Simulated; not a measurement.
Problem. Spin polarisation of the 4p1 shell in Ga. Start: [Ar] 3d10 4s2 4p(up 0.5, down 0.5); electrons of 4p are moved from spin down to spin up, other shells keep equal spins. Calculated with a radial shooting solver on a logarithmic mesh with Libxc functionals: non-relativistic Kohn-Sham, PBE, spin-polarised, spherical densities, point nucleus. Estimate the energy gained and the exchange splitting at a moment of 1 Bohr magnetons.

Solution. At moment 1 the spin-polarisation energy is -0.184 eV and the 4p exchange splitting 0.757 eV, that is 0.757 eV per Bohr magneton; E = -I m^2/4 would give I = 0.737 eV.

Of two timed runs behind this, the shorter needed 0.23 s of wall time and the longer 0.24 s, on one thread (processor not recorded).
